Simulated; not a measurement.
Reaction: HBr (SMILES Br) → Br (doublet) + H (doublet) (the Br-H bond breaks)
Each species at its own B3LYP-D3(BJ)/def2-TZVP minimum.

Property: bond dissociation energy (enthalpy at 298 K, B3LYP-D3(BJ) rigid-rotor harmonic-oscillator terms), in kcal/mol. Radicals and triplets start from unrestricted determinants; spin-orbit coupling is neglected. Correlated methods leave the cores frozen (noble-gas shells, and filled d and f shells in the p block). No relativity. CBS(X,Y): correlation extrapolated as X^-3, Hartree-Fock from the larger set (Q,5: extrapolated as (X+1)exp(-9√X)). A bracket is a step between two methods taken in the basis named. Double hybrids freeze cores in their MP2 part. For partners of very few electrons the exact lower level stands in for a higher one. Spin-orbit terms, left out, reach several kcal/mol for Br and I, and more for heavier atoms.

From measured enthalpies of formation at 298 K: 87.4 kcal/mol (Active Thermochemical Tables 1.112 (ions: stationary electron), as tabulated in the package chemicals). The calculations leave out spin-orbit terms.

Q: What does PBE/def2-TZVPD give here, and how do the other levels compare?

A: PBE gives 90.1 kcal/mol, 2.7 kcal/mol above it. Errors of the others: B3LYP/def2-TZVPD 1.6; PBE0/def2-TZVPD 1.2; wB97M-V/def2-TZVPD 1.7; B2PLYP/def2-TZVPD 0.5; CCSD(T)/CBS(cc-pVQZ,cc-pV5Z) 3.2; CCSD(T)/CBS(cc-pVQZ,cc-pV5Z) + [CCSDT(Q) - CCSD(T)]/cc-pV5Z + [CCSDTQ - CCSDT(Q)]/cc-pVTZ 3.3 kcal/mol. Nearer than PBE: B3LYP/def2-TZVPD, PBE0/def2-TZVPD, wB97M-V/def2-TZVPD, B2PLYP/def2-TZVPD. Spin-orbit coupling lowers the free Br atom but hardly HBr, so leaving it out makes the computed bond energies too high by several kcal/mol. This accounts for most of the highest level's difference from the measured value. Nearness to that value here therefore doesn't show which method describes the bond better: the nearer functionals gain from a cancellation with the missing term.
